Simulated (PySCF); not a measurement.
**$^{29}$Si chemical shifts**

No relativistic terms, no solvent model, single conformer, averaged over atoms made equivalent by symmetry, fast rotation or ring inversion. Shielding tensors at PBE0/pcSseg-1 (GIAO); geometry: GFN2-xTB; PySCF.

Shieldings were converted by a linear fit to measured shifts: $^{29}$Si: δ = 279.94 − 0.822σ (rms 8.9 ppm, 72 shifts, 25.8 ppm with the 6 outliers that the fit left out vs TMS, solution or neat liquid). Occasional misses reach two or three times the rms, and more in compound classes unlike the fitted ones.

**Question.** Give the $^{29}$Si shifts of `C[C@@H](S)C[C@H](F)[SiH2]F`, `CC(=S)[SiH2]CC[SiH3]`, `C[C@H](SC[SiH3])C(F)F`, `N#C[C@@H]1CC[Si@@H](P)C1`, `C#C[SiH2]CC(=C)C#N`, `F[Si@@H]([SiH2]P)C1CCCC1`.

**Answer.** 
```csv
compound,environment,δ (ppm)
C[C@@H](S)C[C@H](F)[SiH2]F,"silicon bonded to C, F, 2 H",-10.3
[CH3:1][C:2](=[S:3])[SiH2:4][CH2:5][CH2:6][SiH3:7],"Si4: silicon bonded to 2 C, 2 H",-35.0
[CH3:1][C:2](=[S:3])[SiH2:4][CH2:5][CH2:6][SiH3:7],"Si7: silicon bonded to C, 3 H",-61.1
C[C@H](SC[SiH3])C(F)F,"silicon bonded to C, 3 H",-66.8
N#C[C@@H]1CC[Si@@H](P)C1,"silicon bonded to 2 C, P, H, in a 5-membered ring",-13.3
C#C[SiH2]CC(=C)C#N,"silicon bonded to 2 C, 2 H",-60.4
[F:1][Si@@H:2]([SiH2:3][PH2:4])[CH:5]1[CH2:6][CH2:7][CH2:8][CH2:9]1,"Si2: silicon bonded to C, F, Si, H",20.6
[F:1][Si@@H:2]([SiH2:3][PH2:4])[CH:5]1[CH2:6][CH2:7][CH2:8][CH2:9]1,"Si3: silicon bonded to P, Si, 2 H",-87.1
```

Cost: 6 timed runs behind this (PBE0/pcSseg-1 NMR shielding; inputs of 15 to 23 atoms) needed 25 s to 1.8 min of wall time each (median 44 s), on one thread of various AMD EPYC, Arm Neoverse and Intel Xeon processors. The hosts were shared with other jobs, which can slow a run.
